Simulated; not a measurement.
Reactions of C₃H₇BSi (`BC([SiH3])C#C`).

Gas-phase electronic energies from the program, PBE0-D4/def2-TZVP geometries. CCSD(T)/CBS adds triple-zeta CCSD(T) − MP2 to the extrapolated MP2 energy (def2 sets, frozen cores). This one scheme is used for every species, atoms too. DFT in def2-TZVPP. Open shells (•) are unrestricted, without spin–orbit coupling. Spin–orbit coupling would lower the free atoms: a little for B, C, Si. For Ge outer-core shells are correlated without core-valence functions, so the limit isn't a true one: a few kJ/mol of doubt a bond, and 10 to 20 or more in all where bonds break to atoms. Scalar relativity is left out up to krypton. Each species was taken in one conformer, which may not be the lowest.

```json
{"reaction": "`BC([SiH3])C#C` + H₂ → `BCC#C` + SiH₄", "PBE-D4 (kJ/mol)": "1"}
{"reaction": "`BC([SiH3])C#C` + `[SiH3][SiH2]N[SiH2]Cl` → `BN([SiH2][SiH3])[SiH2]Cl` + `C#CC[SiH3]`", "PBE-D4 (kJ/mol)": "-98"}
{"reaction": "`BC([SiH3])C#C` + `O[SiH]([SiH3])Cl` → `BO[SiH]([SiH3])Cl` + `C#CC[SiH3]`", "PBE-D4 (kJ/mol)": "-105"}
{"reaction": "`BC([SiH3])C#C` → B• + 3 C• + 7 H• + Si•", "PBE-D4 (kJ/mol)": "4629"}
{"reaction": "`BC([SiH3])C#C` + `[CH3][GeH3]` → `B[CH2][GeH3]` + `C#CC[SiH3]`", "PBE-D4 (kJ/mol)": "0"}
{"reaction": "`BC([SiH3])C#C` + `[SiH3]S` → `BC([SiH3])S[SiH3]` + `C#C`", "PBE-D4 (kJ/mol)": "39"}
{"reaction": "`BC([SiH3])C#C` + `C[SiH](C)O[SiH3]` → `BO[SiH](C)C` + `C#CC([SiH3])[SiH3]`", "PBE-D4 (kJ/mol)": "-28"}
{"reaction": "`BC([SiH3])C#C` + `CNCN` → `C#CN(C)CN` + `BC[SiH3]`", "PBE-D4 (kJ/mol)": "5"}
{"reaction": "`BC([SiH3])C#C` + `CB[SiH2][AlH2]` → `[AlH2][SiH2]BC[SiH3]` + `BCC#C`", "PBE-D4 (kJ/mol)": "3"}
{"reaction": "`BC([SiH3])C#C` → `B[SiH](C)C#C`", "PBE-D4 (kJ/mol)": "-11"}
```

Problem. Give the CCSD(T)/CBS values in the same order. (Estimate.)

Solution. The calculation gave: -4, -103, -112, 4541, -2, 35, -19, 15, 0, -18 kJ/mol.

Largest T1 diagnostic: 0.014, for `[AlH2][SiH2]BC[SiH3]`.

Wall-clock times of runs on species here (2 to 15 atoms): PBE-D4/def2-TZVPP single point (23 runs), 0.1 to 6.5 s each on 2 to 4 threads, plus one NVIDIA H100 GPU for 2 of the runs; PBE0-D4/def2-TZVP vibrational analysis (13 runs), 0.15 s to 6.3 min each on 2 to 4 threads. They ran on various AMD EPYC, Arm Neoverse and Intel Xeon processors (where recorded). Some hosts and some GPUs were shared, and the program was a development build.
